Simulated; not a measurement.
Results of a calculation; reference values are marked as such.
Lr2+, 101 electrons, occupied as [Rn] 5f13 6d1 7s1 (not the ground configuration). Level of theory: scalar-relativistic Kohn-Sham, PBEsol, spin-unpolarised, spherical densities, finite nucleus; Fermi nuclear charge, rms radius 5.95 fm (estimated from 0.836 A^(1/3) + 0.57 fm) (a radial shooting solver on a logarithmic mesh with Libxc functionals).

Radial electron density D(r) = 4 pi r^2 rho(r):

r (bohr)   D(r) (e/bohr)
0.0004858          17.28
0.0005701          21.10
0.0006636          25.41
0.0007788          30.76
0.0009066          36.71
0.001064           43.97
0.001239           51.90
0.001453           61.36
0.001692           71.39
0.001986           82.93
0.002312           94.65
0.002713           107.4
0.003158           119.5
0.003706           131.5
0.004314           141.5
0.005063           149.6
0.005894           154.2
0.006917           155.3
0.008052           152.7
0.00945            147.0
0.011              140.4
0.01291            134.8
0.01515            134.0
0.01764            140.2
0.0207             154.9
0.02409            174.4
0.02827            195.1
0.03292            207.9
0.03863            208.0
0.04497            195.3
0.05277            176.7
0.06143            166.4
0.07209            172.5
0.08393            190.9
0.09849            205.8
0.1147             198.8
0.1346             169.8
0.1566             142.1
0.1838             135.6
0.214              148.6
0.2511             155.5
0.2924             136.3
0.3431             97.88
0.4026             67.26
0.4687             57.43
0.55               57.67
0.6403             54.71
0.7514             45.03
0.8748             34.29
1.027              25.18
1.195              18.66
1.402              12.93
1.633              8.356
1.916              4.786
2.23               2.670
2.618              1.453
3.047             0.8284
3.576             0.4319
4.163             0.1996
4.885            0.06992
5.687            0.01945
6.674           0.003522
7.77           0.0004673

D(r) has 5 maxima, at r = 0.00665, 0.0357, 0.102, 0.243, 0.554 bohr, and minima at 0.0143, 0.0629, 0.177, 0.492 bohr, inside which lie 1.81, 10.63, 30.37, 63.49 electrons.

Cost: the calculation behind this took 0.25 s on one thread of Arm Neoverse N1. The host was shared with other jobs.
